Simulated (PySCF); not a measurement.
## Dipole moment and polarisability across levels of theory

Species: C₂H₈OSi.
InChI=1S/C2H8OSi/c3-1-2-4/h3H,1-2H2,4H3

PySCF, dipoles from the SCF density, polarisabilities from static response with core orbitals frozen. One conformer (not necessarily the lowest) at the PBE0-D3(BJ)/def2-SVP geometry, without solvent, vibrations or thermal averaging.

The anisotropy is √(½[(α1 − α2)² + (α2 − α3)² + (α3 − α1)²]).

| level | μ (D) | α (au) | anisotropy (au) |
| --- | --- | --- | --- |
| LDA/def2-SVPD | 1.958 | 63.46 | 12.24 |
| PBE/def2-SVPD | 1.915 | 62.11 | 11.82 |
| B3LYP/def2-SVPD | 1.956 | 59.88 | 10.32 |
| PBE0/def2-SVPD | 1.963 | 59.45 | 10.41 |
| BHandHLYP/def2-SVPD | 2.004 | 57.40 | 9.07 |
| CAM-B3LYP/def2-SVPD | 1.989 | 58.96 | 9.59 |
| wB97X-D/def2-SVPD | 1.978 | 58.90 | 9.66 |
| LC-wPBE/def2-SVPD | 2.012 | 57.61 | 9.20 |
| HF/def2-SVPD | 2.066 | 54.84 | 7.61 |
| PBE0/6-31G* | 2.066 | 47.47 | 7.60 |
| PBE0/6-31+G* | 2.143 | 53.76 | 8.43 |
| PBE0/def2-SVP | 1.971 | 50.85 | 7.24 |
| PBE0/aug-cc-pVDZ | 1.926 | 60.69 | 10.69 |
| PBE0/def2-TZVP | 1.971 | 56.85 | 9.80 |
| PBE0/def2-TZVPD | 1.934 | 60.34 | 10.70 |

The dipole runs from 1.92 D (PBE/def2-SVPD) to 2.14 D (PBE0/6-31+G*). No reference polarisability is at hand; against PBE0 in the largest diffuse basis at hand (def2-TZVPD) the other PBE0 rows deviate by 6-31G* -21%, 6-31+G* -11%, def2-SVP -16%, def2-SVPD -1%, aug-cc-pVDZ +1%, def2-TZVP -6%. In one basis (def2-SVPD) the functionals order the polarisability from HF (lowest) to LDA (highest), a spread of 16%. With PBE0 the polarisability is 51.72 au without diffuse functions (mean of 6-31G*, def2-SVP and def2-TZVP) and 58.56 au with them (mean of 6-31+G*, def2-SVPD, aug-cc-pVDZ and def2-TZVPD).

Timing: 15 timed runs behind this (inputs of 12 atoms) needed 5.7 s to 1.9 min of wall time each (median 45 s), on one thread (processor not recorded). Among them: TDDFT PBE0/6-31G*, 5.7 s; TDDFT PBE0/aug-cc-pVDZ, 15 s; TDDFT PBE0/def2-TZVPD, 23 s; TDDFT PBE/def2-SVPD, 54 s; TDDFT wB97X-D/def2-SVPD, 84 s; TDDFT LC-wPBE/def2-SVPD, 1.9 min. This isn't a like-for-like benchmark.
